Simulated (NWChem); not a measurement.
```
       SMILES  formula  geometry optimised at
-  ----------  -------  ---------------------
A  C[S][InH2]   CH5InS          PBE0/def2-SVP
B  O[SiH](O)I  SiH3O2I          PBE0/def2-SVP
C         BSC    CH5BS          PBE0/def2-SVP
D  [AlH2][S]C   CH5AlS          PBE0/def2-SVP
```

Question: Rank by static isotropic polarisability, lowest first, as NWChem gives it at B3LYP/def2-SVPD; def2 core potentials past Kr. Flexible species stand in one conformer each, which need not be the lowest.

Answer: C (51.2 bohr³), D (66.2 bohr³), B (69.5 bohr³), A (77.6 bohr³)
